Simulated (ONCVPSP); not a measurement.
# How hard is this chlorine ONCV potential?

Cl, optimised norm-conserving Vanderbilt (ONCV), made with ONCVPSP 4.0.1 (LDA (Perdew-Zunger), scalar-relativistic). Core [Ne], reference 3s2 3p5. Waves: 3s: rc 1.30 bohr, ncon 4, nbas 9, qcut 6.3 1/bohr, 2 projectors, debl 2.9 Ha; 3p: rc 1.50 bohr, ncon 3, nbas 7, qcut 4.4 1/bohr, 2 projectors, debl 3.8 Ha; d scattering state at 0.47 Ha: rc 1.25 bohr, ncon 4, nbas 8, qcut 8.7 1/bohr, 2 projectors, debl 3.3 Ha. Local part: polynomial inside 1.20 bohr (lpopt 2, dvloc0 4 Ha). Core correction: Teter function fitted to the true core (icmod 2), fcfact 0.4.

Question: For each optimised wave give the share of its norm inside rc, the residual kinetic energy above qcut (Ha) and the cutoffs (Ha) for errors of 10, 1, 0.1 and 0.01 mHa per electron.

Answer:

```json
{"wave": "3s", "norm inside rc": "0.386", "residual KE": "1.2e-04", "10 mHa": "12.0", "1 mHa": "16.2", "0.1 mHa": "20.6", "0.01 mHa": "74.8"}
{"wave": "s projector 2", "norm inside rc": "0.080", "residual KE": "2.4e-04", "10 mHa": "12.2", "1 mHa": "16.8", "0.1 mHa": "45.2", "0.01 mHa": "172.0"}
{"wave": "3p", "norm inside rc": "0.388", "residual KE": "1.3e-04", "10 mHa": "5.4", "1 mHa": "7.5", "0.1 mHa": "12.6", "0.01 mHa": "68.7"}
{"wave": "p projector 2", "norm inside rc": "0.106", "residual KE": "1.4e-03", "10 mHa": "8.3", "1 mHa": "10.5", "0.1 mHa": "30.4", "0.01 mHa": "81.9"}
{"wave": "d projector 1", "norm inside rc": "0.229", "residual KE": "2.3e-04", "10 mHa": "23.5", "1 mHa": "32.4", "0.1 mHa": "55.5", "0.01 mHa": "143.5"}
{"wave": "d projector 2", "norm inside rc": "0.119", "residual KE": "2.1e-03", "10 mHa": "31.4", "1 mHa": "41.0", "0.1 mHa": "104.3", "0.01 mHa": "178.5"}
```

The occupied waves need 16 Ha and 21 Ha for 1 and 0.1 mHa. The cutoffs count occupied waves only; projector 2 of the d channel, the hardest unoccupied one, needs 41 Ha at the loose tolerance.

The ONCVPSP run behind this took 3.3 s of wall time on one thread (processor not recorded).
